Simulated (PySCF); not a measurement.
Au(CO)(N(SiH3)2), CH₆AuNOSi₂ (singlet state).
Bonds: Au1–C2, Au1–N4, C2–O3, N4–Si5, N4–Si6. Hydrogens: H7, H8, H9 on Si5; H10, H11, H12 on Si6.

Computed by this run: PBE0-D3(BJ)/def2-SVP geometry optimisation, gas phase, def2 core potentials past Kr (PySCF 2.14.0); density fitting, grid level 1; the optimiser is geomeTRIC in internal coordinates, started from a GFN2-xTB structure with every atom displaced at random (about 0.03 Å).

Step 0: E = -24101.0502 eV
```
atom  x, y, z in Å  |  force x, y, z in eV/Å
Au1     0.0587   -0.0601    1.8203   -0.046   0.555  -2.371
C2     -0.0283   -0.0065    3.6120    0.145  -0.433   0.697
O3     -0.0859   -0.0278    4.7311   -0.168   0.174   2.114
N4      0.1033    0.0149   -0.1414   -0.473  -0.383  -0.338
Si5     0.0156    1.4397   -1.1108    1.602   0.759   1.861
Si6    -0.0271   -1.4445   -1.0624    0.911  -0.567   1.332
H7      1.2411    1.4861   -1.9354    0.120   0.103  -0.555
H8      0.0961    2.6103   -0.1651   -0.095   0.056  -0.216
H9     -1.1788    1.5521   -1.8630   -1.352   0.062  -1.065
H10    -1.2171   -1.5203   -1.8738   -0.862  -0.017  -0.729
H11    -0.0578   -2.5857   -0.0796   -0.003  -0.058  -0.232
H12     1.1957   -1.5411   -1.8809    0.221  -0.252  -0.498
```

Step 1: E = -24101.4467 eV
```
atom  x, y, z in Å  |  force x, y, z in eV/Å
Au1     0.0436   -0.0093    1.8056   -0.012   0.071  -0.179
C2     -0.0341    0.0422    3.6982    0.012  -0.115   0.127
O3     -0.0941    0.0545    4.8310    0.006   0.046  -0.146
N4      0.1110   -0.0294   -0.1805   -0.237  -0.138  -0.118
Si5     0.0441    1.4841   -1.0534    0.316   0.033   0.405
Si6    -0.0016   -1.5248   -1.0910    0.190   0.071   0.449
H7      1.2366    1.6107   -1.9529   -0.095   0.020  -0.140
H8      0.1035    2.6368   -0.0927   -0.045  -0.061  -0.036
H9     -1.2094    1.6167   -1.8506   -0.063   0.007  -0.149
H10    -1.2304   -1.5807   -1.9409   -0.031   0.040  -0.095
H11    -0.0540   -2.6927   -0.1504    0.016   0.051  -0.041
H12     1.2001   -1.6909   -1.9714   -0.057  -0.025  -0.078
```

Step 2: E = -24101.4632 eV
```
atom  x, y, z in Å  |  force x, y, z in eV/Å
Au1     0.0316   -0.0025    1.7897    0.020  -0.007   0.119
C2     -0.0349    0.0291    3.6844   -0.020  -0.033   0.046
O3     -0.0886    0.0396    4.8169    0.015   0.015  -0.064
N4      0.0977   -0.0275   -0.1838   -0.108   0.032  -0.210
Si5     0.0526    1.4922   -1.0452    0.079  -0.011   0.080
Si6     0.0032   -1.5292   -1.0708    0.039   0.024   0.108
H7      1.2247    1.6271   -1.9716   -0.039  -0.009  -0.037
H8      0.1043    2.6377   -0.0829   -0.012  -0.018   0.015
H9     -1.1980    1.6316   -1.8612    0.018   0.001  -0.028
H10    -1.2226   -1.5854   -1.9342    0.018   0.006  -0.018
H11    -0.0479   -2.6873   -0.1251    0.010   0.006   0.011
H12     1.1934   -1.7079   -1.9653   -0.019  -0.005  -0.022
```

**Question.** Estimate the geometry and energy of step 3. (The exact step hangs on the optimiser's Hessian estimate; all steps are aligned on step 2, rigid shifts and turns removed.)

**Answer.** E = -24101.4673 eV, largest force 0.096 eV/Å
```
atom  x, y, z in Å  |  force x, y, z in eV/Å
Au1     0.0201   -0.0011    1.7903    0.027  -0.024   0.020
C2     -0.0348    0.0100    3.6856   -0.022   0.004  -0.017
O3     -0.0787    0.0142    4.8180    0.013   0.000  -0.004
N4      0.0775   -0.0168   -0.1893   -0.047   0.079  -0.029
Si5     0.0547    1.5004   -1.0521   -0.016  -0.016  -0.014
Si6     0.0030   -1.5259   -1.0573   -0.007  -0.019  -0.021
H7      1.2189    1.6238   -1.9895    0.005  -0.010   0.006
H8      0.1076    2.6427   -0.0882    0.005   0.003   0.014
H9     -1.1876    1.6492   -1.8829    0.020   0.001   0.018
H10    -1.2156   -1.5983   -1.9314    0.013  -0.010   0.011
H11    -0.0405   -2.6721   -0.0979    0.003  -0.007   0.012
H12     1.1909   -1.7088   -1.9541    0.006   0.000   0.003
```

The energy changes by -0.0041 eV. The first-order estimate −F·Δx gives -0.0068 eV and the mean of the old and new forces, exact on a quadratic surface, -0.0041 eV. The step makes an angle of 73° with the force vector and moves no atom by more than 0.032 Å.

The cost below is that of the whole optimisation. Time: 63 s; peak memory 0.54 GiB. Hardware: Arm Neoverse V2, one thread, no GPU, shared host.
